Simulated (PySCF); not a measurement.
# `c1n[nH]cc1C1CC1`: 4 charge schemes on one density

Species: C6H8N2.
Numbering: `[cH:1]1[n:2][nH:3][cH:4][c:5]1[CH:6]1[CH2:7][CH2:8]1` (hydrogens: H9 on C1; H10 on N3; H11 on C4; H12 on C6; H13, H14 on C7; H15, H16 on C8)

Geometry (GFN2-xTB, Å), atoms numbered from 1 in this order:
```
atom  x, y, z in Å
C1     1.4182    1.2453   -0.7563
N2     2.6521    0.9079   -0.4426
N3     2.5449   -0.1882    0.2996
C4     1.2606   -0.5680    0.4731
C5     0.4820    0.3474   -0.2056
C6    -0.9789    0.4051   -0.3430
C7    -1.7805   -0.8659   -0.4342
C8    -1.8638   -0.0237    0.7969
H9     1.2272    2.1095   -1.3602
H10    3.3735   -0.6337    0.6598
H11    1.0034   -1.4345    1.0481
H12   -1.3186    1.2438   -0.9388
H13   -2.6280   -0.8879   -1.1023
H14   -1.2445   -1.8012   -0.3796
H15   -1.3859   -0.3821    1.6958
H16   -2.7693    0.5352    0.9781
```

Density: PBE0/pcSseg-1 (PySCF); schemes: Mulliken, IAO, Hirshfeld and ESP-fitted. Isolated species at its GFN2-xTB geometry (one conformer only).

Do the Mulliken, IAO, Hirshfeld and ESP-fitted schemes agree on where the charge is lowest?

The schemes don't all agree: Mulliken C5 (-0.333); IAO C7 and C8 (-0.289); Hirshfeld N2 (-0.161); ESP-fitted N2 (-0.498).

Which atoms carry the highest charge in the Mulliken, IAO, Hirshfeld and ESP-fitted schemes?

All schemes agree: Mulliken H10 (+0.195); IAO H10 (+0.301); Hirshfeld H10 (+0.160); ESP-fitted H10 (+0.276).

What partial charge does each atom carry?

In e:

```json
{"atom": "C1", "environment": "aromatic CH next to a ring nitrogen", "Mulliken": "+0.182", "IAO": "-0.087", "Hirshfeld": "-0.038", "ESP-fitted": "+0.163"}
{"atom": "N2", "environment": "pyridine-type nitrogen", "Mulliken": "-0.244", "IAO": "-0.247", "Hirshfeld": "-0.161", "ESP-fitted": "-0.498"}
{"atom": "N3", "environment": "pyrrole-type nitrogen", "Mulliken": "-0.233", "IAO": "-0.110", "Hirshfeld": "-0.018", "ESP-fitted": "+0.068"}
{"atom": "C4", "environment": "aromatic CH next to a ring nitrogen", "Mulliken": "+0.192", "IAO": "-0.133", "Hirshfeld": "-0.031", "ESP-fitted": "-0.240"}
{"atom": "C5", "environment": "substituted aromatic carbon", "Mulliken": "-0.333", "IAO": "-0.075", "Hirshfeld": "-0.040", "ESP-fitted": "-0.102"}
{"atom": "C6", "environment": "benzylic-type carbon", "Mulliken": "-0.187", "IAO": "-0.134", "Hirshfeld": "-0.040", "ESP-fitted": "-0.107"}
{"atom": "C7", "environment": "three-membered-ring carbon", "Mulliken": "-0.172", "IAO": "-0.289", "Hirshfeld": "-0.090", "ESP-fitted": "-0.300"}
{"atom": "C8", "environment": "three-membered-ring carbon", "Mulliken": "-0.172", "IAO": "-0.289", "Hirshfeld": "-0.090", "ESP-fitted": "-0.291"}
{"atom": "H9", "environment": "aromatic hydrogen", "Mulliken": "+0.075", "IAO": "+0.161", "Hirshfeld": "+0.056", "ESP-fitted": "+0.102"}
{"atom": "H10", "environment": "N–H hydrogen", "Mulliken": "+0.195", "IAO": "+0.301", "Hirshfeld": "+0.160", "ESP-fitted": "+0.276"}
{"atom": "H11", "environment": "aromatic hydrogen", "Mulliken": "+0.083", "IAO": "+0.161", "Hirshfeld": "+0.060", "ESP-fitted": "+0.204"}
{"atom": "H12", "environment": "methine hydrogen", "Mulliken": "+0.093", "IAO": "+0.150", "Hirshfeld": "+0.051", "ESP-fitted": "+0.148"}
{"atom": "H13", "environment": "methylene hydrogen", "Mulliken": "+0.130", "IAO": "+0.150", "Hirshfeld": "+0.048", "ESP-fitted": "+0.148"}
{"atom": "H14", "environment": "methylene hydrogen", "Mulliken": "+0.129", "IAO": "+0.145", "Hirshfeld": "+0.043", "ESP-fitted": "+0.144"}
{"atom": "H15", "environment": "methylene hydrogen", "Mulliken": "+0.129", "IAO": "+0.146", "Hirshfeld": "+0.043", "ESP-fitted": "+0.142"}
{"atom": "H16", "environment": "methylene hydrogen", "Mulliken": "+0.130", "IAO": "+0.150", "Hirshfeld": "+0.048", "ESP-fitted": "+0.145"}
```

Mean size of the charges over all atoms: ESP-fitted 0.192 e, IAO 0.171 e, Mulliken 0.167 e, Hirshfeld 0.064 e. Each set sums to the total charge, 0, to within 0.001 e. The Hirshfeld scheme divides the density at each point in proportion to the densities of the neutral, spherically averaged free atoms.

How many electrons does the Hirshfeld scheme count on C7?

Z − q = 6 − (-0.090) = 6.090.

Sum the charges by element.

```csv
element,atoms,Mulliken,IAO,Hirshfeld,ESP-fitted
C,6,-0.489,-1.007,-0.328,-0.878
N,2,-0.477,-0.357,-0.180,-0.431
H,8,+0.965,+1.364,+0.508,+1.308
```

These values come from a run that also computed NMR shieldings. Time: 2.0 min wall, 61 s CPU; peak memory 0.79 GiB. Hardware: one thread of an Intel Xeon at 2.50 GHz, shared host.
